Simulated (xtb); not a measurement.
C2H5O (SMILES C[CH]O), doublet, from a rough starting geometry.

Here is a job for xtb.
```
$ xtb mol.xyz --gfn 2 --uhf 1 --opt vtight --json

# file mol.xyz
8

C     -0.95513483    -0.26429791     0.07501105
C      0.49246199     0.25138432     0.23953766
O      1.33396683    -0.33826106    -0.62781670
H     -1.42786959    -0.31044062     1.04324353
H     -1.54940091     0.44804613    -0.51024545
H     -0.87887341    -1.23340824    -0.36589580
H      0.77978243     1.23087139     0.65270997
H      2.21969720     0.09725946    -0.52299176
```

Task: Estimate the total energy at the end of the optimisation that GFN2-xTB (xtb 6.7.1) returns for this input.

Result: -10.8089 Eh

Task: Estimate the dipole moment that GFN2-xTB returns for this input.

Result: 1.34 D
